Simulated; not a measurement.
Reactions of AlH8NOSi2 (`[NH2][Al]([SiH3])[SiH2]O`).

Gas-phase electronic energies from the program, PBE0-D4/def2-TZVP geometries. CCSD(T)/CBS adds triple-zeta CCSD(T) − MP2 to the extrapolated MP2 energy (def2 sets, frozen cores). This one scheme is used for every species. def2 core potentials past Kr. For In outer-core shells are correlated without core-valence functions, which leaves a few kJ/mol of doubt a bond. One conformer a species, not always the lowest.

Question: Order these by ΔE at CCSD(T)/CBS, lowest first. (Estimate.)
A. `[NH2][Al]([SiH3])[SiH2]O` + `CC(N)O` → `CC(O)N[SiH3]` + `[NH2][AlH][SiH2]O`
B. `[NH2][Al]([SiH3])[SiH2]O` + `S[SiH2]Cl` → `O[SiH2]S[SiH2]Cl` + `[NH2][AlH][SiH3]`
C. `[NH2][Al]([SiH3])[SiH2]O` + H₂ → `O[SiH2][AlH][SiH3]` + NH₃
D. `[NH2][Al]([SiH3])[SiH2]O` + `[CH3][In]([OH])[F]` → `[CH3][In]([F])[O][SiH3]` + `[NH2][AlH][SiH2]O`

Answer: D (-23.2 kcal/mol), B (-20.7 kcal/mol), A (-8.2 kcal/mol), C (+19.9 kcal/mol).

Largest T1 diagnostic: 0.016, for `[CH3][In]([OH])[F]`.

Wall-clock times of runs on species here: PBE0-D4/def2-TZVP vibrational analysis (9 runs), 0.15 s to 4 min each. They ran on 2 to 4 threads of various AMD EPYC and Arm Neoverse processors (where recorded), plus one NVIDIA H100 GPU for one of the runs. Some shared hosts and GPUs; development build.
